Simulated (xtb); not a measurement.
xtb input (GFN2-xTB):

```bash
xtb mol.xyz --gfn 2 --sp --chrg -1 --uhf 1
```
mol.xyz:
```
2

In    -0.00000000    -0.00000000    -1.59217154
I      0.00000000     0.00000000     1.47200765
```

Output:

```
-----------------------------------------------------------
     |                   =====================                   |
     |                           x T B                           |
     |                   =====================                   |
     |                         S. Grimme                         |
     |          Mulliken Center for Theoretical Chemistry        |
     |                    University of Bonn                     |
      -----------------------------------------------------------

   xtb is free software: you can redistribute it and/or modify it under
   the terms of the GNU Lesser General Public License as published by
   the Free Software Foundation, either version 3 of the License, or
   (at your option) any later version.

   xtb is distributed in the hope that it will be useful,
   but WITHOUT ANY WARRANTY; without even the implied warranty of
   MERCHANTABILITY or FITNESS FOR A PARTICULAR PURPOSE.  See the
   GNU Lesser General Public License for more details.

   Cite this work as:
   * C. Bannwarth, E. Caldeweyher, S. Ehlert, A. Hansen, P. Pracht,
     J. Seibert, S. Spicher, S. Grimme, WIREs Comput. Mol. Sci., 2020, 11,
     e01493. DOI: 10.1002/wcms.1493

   for GFN2-xTB:
   * C. Bannwarth, S. Ehlert and S. Grimme., J. Chem. Theory Comput., 2019,
     15, 1652-1671. DOI: 10.1021/acs.jctc.8b01176
   for GFN1-xTB:
   * S. Grimme, C. Bannwarth, P. Shushkov, J. Chem. Theory Comput., 2017,
     13, 1989-2009. DOI: 10.1021/acs.jctc.7b00118
   for GFN0-xTB:
   * P. Pracht, E. Caldeweyher, S. Ehlert, S. Grimme, ChemRxiv, 2019, preprint.
     DOI: 10.26434/chemrxiv.8326202.v1
   for GFN-FF:
   * S. Spicher and S. Grimme, Angew. Chem. Int. Ed., 2020, 59, 15665-15673.
     DOI: 10.1002/anie.202004239

   for ALPB and GBSA implicit solvation:
   * S. Ehlert, M. Stahn, S. Spicher, S. Grimme, J. Chem. Theory Comput.,
     2021, 17, 4250-4261. DOI: 10.1021/acs.jctc.1c00471

   for ddCOSMO and CPCM-X implicit solvation:
   * M. Stahn, S. Ehlert, S. Grimme, J. Phys. Chem. A,
     2023, XX, XXXX-XXXX. DOI: 10.1021/acs.jpca.3c04382

   for DFT-D4:
   * E. Caldeweyher, C. Bannwarth and S. Grimme, J. Chem. Phys., 2017,
     147, 034112. DOI: 10.1063/1.4993215
   * E. Caldeweyher, S. Ehlert, A. Hansen, H. Neugebauer, S. Spicher,
     C. Bannwarth and S. Grimme, J. Chem. Phys., 2019, 150, 154122.
     DOI: 10.1063/1.5090222
   * E. Caldeweyher, J.-M. Mewes, S. Ehlert and S. Grimme, Phys. Chem. Chem. Phys.
     2020, 22, 8499-8512. DOI: 10.1039/D0CP00502A

   for sTDA-xTB:
   * S. Grimme and C. Bannwarth, J. Chem. Phys., 2016, 145, 054103.
     DOI: 10.1063/1.4959605

   in the mass-spec context:
   * V. Asgeirsson, C. Bauer and S. Grimme, Chem. Sci., 2017, 8, 4879.
[...]
         4        2.0000           -0.1914599              -5.2099
         5        2.0000           -0.1894604              -5.1555
         6        0.5000           -0.0072947              -0.1985 (HOMO)
         7        0.5000           -0.0072947              -0.1985 (LUMO)
         8                          0.0566466               1.5414
         9                          0.1634976               4.4490
        10                          0.1634976               4.4490
        11                          0.2233663               6.0781
       ...                                ...                  ...
        18                          0.7803752              21.2351
      -------------------------------------------------------------
                  HL-Gap            0.0000000 Eh            0.0000 eV
             Fermi-level           -0.0528361 Eh           -1.4377 eV

 SCC (total)                   0 d,  0 h,  0 min,  0.004 sec
 SCC setup                      ...        0 min,  0.000 sec (  3.418%)
 Dispersion                     ...        0 min,  0.000 sec (  0.782%)
 classical contributions        ...        0 min,  0.000 sec (  0.568%)
 integral evaluation            ...        0 min,  0.000 sec ( 13.621%)
 iterations                     ...        0 min,  0.002 sec ( 65.267%)
 molecular gradient             ...        0 min,  0.000 sec ( 13.574%)
 printout                       ...        0 min,  0.000 sec (  2.419%)

         :::::::::::::::::::::::::::::::::::::::::::::::::::::
         ::                     SUMMARY                     ::
         :::::::::::::::::::::::::::::::::::::::::::::::::::::
         :: total energy              -5.230869561958 Eh    ::
         :: gradient norm              0.006425927687 Eh/a0 ::
         :: HOMO-LUMO gap              0.000000000000 eV    ::
         ::.................................................::
         :: SCC energy                -5.231332721483 Eh    ::
         :: -> isotropic ES            0.115277034219 Eh    ::
         :: -> anisotropic ES         -0.002007834368 Eh    ::
         :: -> anisotropic XC         -0.005343474749 Eh    ::
         :: -> dispersion             -0.001224184678 Eh    ::
         :: repulsion energy           0.000463159526 Eh    ::
         :: add. restraining           0.000000000000 Eh    ::
         :: total charge              -1.000000000000 e     ::
         :::::::::::::::::::::::::::::::::::::::::::::::::::::

           -------------------------------------------------
          |                Property Printout                |
           -------------------------------------------------

    * Orbital Energies and Occupations

         #    Occupation            Energy/Eh            Energy/eV
      -------------------------------------------------------------
         1        2.0000           -0.4867844             -13.2461
         2        2.0000           -0.2548267              -6.9342
         3        2.0000           -0.1914599              -5.2099
         4        2.0000           -0.1914599              -5.2099
         5        2.0000           -0.1894604              -5.1555
         6        0.5000           -0.0072947              -0.1985 (HOMO)
         7        0.5000           -0.0072947              -0.1985 (LUMO)
         8                          0.0566466               1.5414
         9                          0.1634976               4.4490
        10                          0.1634976               4.4490
        11                          0.2233663               6.0781
        12                          0.2233663               6.0781
        13                          0.3066509               8.3444
        14                          0.3066509               8.3444
Note: The following floating-point exceptions are signalling: IEEE_DENORMAL
normal termination of xtb
        15                          0.3383855               9.2079
        16                          0.3503609               9.5338
        17                          0.3503609               9.5338
        18                          0.7803752              21.2351
      -------------------------------------------------------------
                  HL-Gap            0.0000000 Eh            0.0000 eV
             Fermi-level           -0.0528361 Eh           -1.4377 eV

     #   Z          covCN         q      C6AA      α(0)
     1  49 In       0.763    -0.410   594.857    64.013
     2  53 I        0.763    -0.590   417.703    35.283

 Mol. C6AA /au·bohr⁶  :       1946.926316
 Mol. C8AA /au·bohr⁸  :     235224.714465
 Mol. α(0) /au        :         99.295886

Wiberg/Mayer (AO) data.
largest (>0.10) Wiberg bond orders for each atom

 ---------------------------------------------------------------------------
     #   Z sym  total        # sym  WBO       # sym  WBO       # sym  WBO
 ---------------------------------------------------------------------------
     1  49 In   0.708 --     2 I    0.708
     2  53 I    0.708 --     1 In   0.708
 ---------------------------------------------------------------------------

Topologies differ in total number of bonds
Writing topology from bond orders to xtbtopo.mol

molecular dipole:
                 x           y           z       tot (Debye)
 q only:        0.000       0.000      -0.409
   full:       -0.000       0.000      -1.426       3.624
molecular quadrupole (traceless):
                xx          xy          yy          xz          yz          zz
 q only:        4.138       0.000       4.138       0.000       0.000      -8.277
  q+dip:        6.614       0.000       6.614      -0.000       0.000     -13.227
   full:        6.778      -0.000       6.778      -0.000       0.000     -13.556

           -------------------------------------------------
          | TOTAL ENERGY               -5.230869561958 Eh   |
          | GRADIENT NORM               0.006425927687 Eh/α |
          | HOMO-LUMO GAP               0.000000000000 eV   |
           -------------------------------------------------

------------------------------------------------------------------------
------------------------------------------------------------------------
 total:
 SCF:
```
